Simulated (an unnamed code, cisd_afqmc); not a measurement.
System: SiH2Cl2, charge 0, singlet. SiH2Cl2 (SMILES Cl[SiH2]Cl).
B3LYP-D3(BJ)/def2-TZVP minimum from the unnamed code:
```
Si
H 1 1.4701
H 1 1.4701 2 112.80
Cl 1 2.0521 2 108.47 3 120.19
Cl 1 2.0521 2 108.47 3 -120.19
```
Charge 0, spin multiplicity 1.

Atomisation energy term by term, kcal/mol (programs: unnamed code, cisd_afqmc). UHF or UKS for unpaired electrons; spin-orbit terms are left out. Correlated methods leave the cores frozen. Rows without X2C or -DK are non-relativistic. AFQMC/CISD: phaseless, guided by CISD from CCSD amplitudes; bars are statistical, one sigma. Outlying blocks are dropped, and bars are widened where a walk drifts. Over all cases where full CI ran beside it in this data, AFQMC minus full CI had a median of +0.1 mEh and passed +0.4 mEh in a tenth of the cases. CBS(X,Y): correlation extrapolated as X^-3, Hartree-Fock from the larger set (Q,5: extrapolated as (X+1)exp(-9√X)). A bracket is a step between two methods taken in the basis named. '+ core + X2C': CCSD(T) terms for core correlation (cc-pwCVTZ, 1s frozen past Ne) and scalar relativity (cc-pVTZ-DK). Where a partner has so few electrons that a lower coupled-cluster level is exact, that level stands in.

| term | basis | kcal/mol |
|---|---|---|
| Hartree-Fock | CBS(cc-pV(Q+d)Z,cc-pV(5+d)Z) | 273.44 |
| CCSD correlation | CBS(cc-pV(Q+d)Z,cc-pV(5+d)Z) | 78.70 |
| (T) | CBS(cc-pV(Q+d)Z,cc-pV(5+d)Z) | 6.06 |
| CCSDT(Q) - CCSD(T) | cc-pV(D+d)Z | 0.24 |
| core correlation | cc-pwCVTZ | 0.03 |
| scalar relativity | X2C, cc-pVTZ-DK | -1.15 |
| minus zero-point energy | B3LYP-D3(BJ)/def2-TZVP, harmonic | -12.86 |
| sum: D0 |  | 344.4 |

The step beyond CCSD(T) by other levels: AFQMC/CISD in cc-pV(D+d)Z 0.54 ± 0.67; AFQMC/CISD in cc-pV(T+d)Z 0.95 ± 0.31 kcal/mol.
